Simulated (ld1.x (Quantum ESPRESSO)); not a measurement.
## What the settings do to the ultrasoft potential of Eu (Z = 63)

Base potential:

Eu (Z = 63), ultrasoft, made with ld1.x (Quantum ESPRESSO) 7.5 (PBE, scalar-relativistic). Core [Kr] 4d10 4f7, reference 5s2 5p6 5d0 6s2 6p0. Waves: 5s (bound): rcut 2.30, rcutus 2.95 bohr; 6s (bound): rcut 2.30, rcutus 2.95 bohr; 5p (bound): rcut 2.15, rcutus 2.35 bohr; 6p (bound, empty): rcut 2.15, rcutus 2.35 bohr; 5d (bound, empty): rcut 2.65, rcutus 3.50 bohr; 5d channel at 3.65 Ry: rcut 2.65, rcutus 3.50 bohr. Local part: all-electron potential smoothed inside 3.25 bohr (lloc = -1). Core correction: a·sin(br)/r model core inside 2.15 bohr. Augmentation charge: PSQ, inside the norm-conserving radii.

All-electron outer shells of the reference configuration (PBE, scalar-relativistic, ld1.x):

```
shell  level (eV)  outermost node (bohr)  outermost maximum (bohr)
   4d     -134.83                   0.27                      0.57
   5s      -44.66                   0.67                      1.23
   5p      -23.77                   0.72                      1.41
   6s       -3.62                   1.67                      3.60
   4f       -2.72                      –                      0.60
   5d       -1.56                   0.82                      2.16
   6p       -1.20                   2.02                      4.93
```

Cutoffs, loose and tight: the cutoffs (Ry, on a coarse ladder) from which the occupation-weighted sum of valence levels, in a spherical-Bessel basis at the reference potential, stays within 10 and 1 mRy of its value at 400 Ry. They do not see the model core or the augmentation charge, which bear on the density cutoff. Test errors are all-electron minus pseudo excitation energies from the reference, over the configurations 5s2 5p6 5d0 6s1 6p0; 5s2 5p6 5d0 6s0 6p0; 5s2 5p6 5d0 6s1.5 6p0; 5s2 5p6 5d0 6s0 6p1; 5s2 5p6 5d0.5 6s1.5 6p0; 5s1 5p6 5d0 6s2 6p0; 5s2 5p6 5d0 6s1 6p1. A dash means not determined; rows that change the core or the reference have their own tests.

Cutoffs are not given where the Bessel-basis levels miss the radial ones by over 6 mRy, ghosts where they miss by over 20 mRy; a channel whose overlap is not positive is not tested.

On the changes marked as counting shells twice: ld1.x takes every shell without a wave as core, so the model core holds the marked electrons as well and exchange and correlation see them twice. This cancels in the reference configuration, but the file is broken for other ones, and its errors say nothing about a proper core correction.

A file whose overlap is not positive is unfit for use, and its test errors describe a broken file.

```csv
change,outcome,"cutoff, loose","cutoff, tight",bound ghosts,largest test error (meV)
base,generated,15 Ry,25 Ry,none,test run stopped at test 1 of 7 (negative rho)
local potential all-electron potential smoothed inside 1.94 bohr (lloc = -1),"generated, overlap not positive",–,–,not determined (overlap not positive),test run stopped at test 1 of 7 (negative rho)
core correction a·sin(br)/r model core inside 1.62 bohr,generated,15 Ry,25 Ry,none,test run stopped at test 1 of 7 (negative rho)
"wave 5d channel at 3.65 Ry: rcut 2.65, rcutus 3.50 bohr becomes 5d channel at 2.43 Ry: rcut 2.65, rcutus 3.50 bohr",generated,15 Ry,25 Ry,none,test run stopped at test 1 of 7 (negative rho)
"waves 5d (bound): rcut 2.65, rcutus 4.58 bohr; 5d channel at 3.65 Ry: rcut 2.65, rcutus 4.58 bohr",generated,15 Ry,25 Ry,none,test run stopped at test 1 of 7 (negative rho)
type TM; waves now 5p (bound): rc 2.35 bohr; 5d (bound): rc 3.50 bohr; 5s (bound): rc 2.95 bohr; local potential the s channel (6s counted twice),"generated, misses its reference levels by 2.19 eV",–,–,not determined,-7368
"waves 5s (bound): rcut 2.30, rcutus 4.26 bohr; 6s (bound): rcut 2.30, rcutus 4.26 bohr",failed: chargeps: negative rho,–,–,–,–
local potential all-electron potential smoothed inside 3.20 bohr (lloc = -1),"generated, overlap not positive",–,–,not determined (overlap not positive),test run stopped at test 1 of 7 (negative rho)
functional LDA (PZ),generated,15 Ry,25 Ry,none,"test run stopped at test 2 of 9 (negative rho), 1 before it not solved"
reference 5s2 5p6 5d0 6s1 6p0,generated,15 Ry,25 Ry,none,test run stopped at test 1 of 7 (negative rho)
"all radii but the core radius scaled by about 0.92 (s 2.72, p 2.16, d 3.22 bohr, rcut 2.12/1.98/2.44); local potential all-electron potential smoothed inside 3.00 bohr (lloc = -1)",failed: chargeps: negative rho,–,–,–,–
```

Time and hardware: 11 timed runs behind this (2 unconverged or failed) lasted 0.69 to 3.3 s of wall time each (median 2.5 s), on one thread (processor not recorded).
